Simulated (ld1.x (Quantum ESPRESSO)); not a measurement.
PBEsol TM dataset for Tm (Z = 69), fully relativistic all-electron reference.

ld1.x (Quantum ESPRESSO) 7.5 input, shortened:

```
&input
   title='Tm', zed=69., rel=2, dft='PBESOL', iswitch=3,
   config='[Xe] 4f12 5d1.5 6s1.5 6p0', rel_dist='average'
 /
 &inputp
   pseudotype=2, tm=.true., lloc=-1, rcloc=1.15,
   nlcc=.true., new_core_ps=.true., rcore=1.45
 /
3
5S  1  0   2.00   0.00  1.50  1.50  0.0
5P  2  1   6.00   0.00  2.50  2.50  0.0
5D  3  2   1.50   0.00  3.40  3.40  0.0
 &test
   configts(1)='5s2 5p6 5d1.5 6s1.5 6p0'
 /
```

Open shells are filled in proportion to 2j + 1 (rel_dist='average').

Occupied shells without a wave of their own: 6s. They enter only through the test configuration that unscreens the potential, and ld1.x also counts them in the model core charge.

Q: Does the generator finish with these settings?

A: No. ld1.x (Quantum ESPRESSO) 7.5 stopped with "run_pseudo: Errors in PS-KS equation": the pseudo-atom solver did not find the valence states with the expected number of nodes, which is the usual sign of a ghost state. Before that it printed "Warning: n=2, l=0 expected 1 nodes, found 2".

Cost: the run behind this lasted 0.99 s of wall time on one thread (processor not recorded).
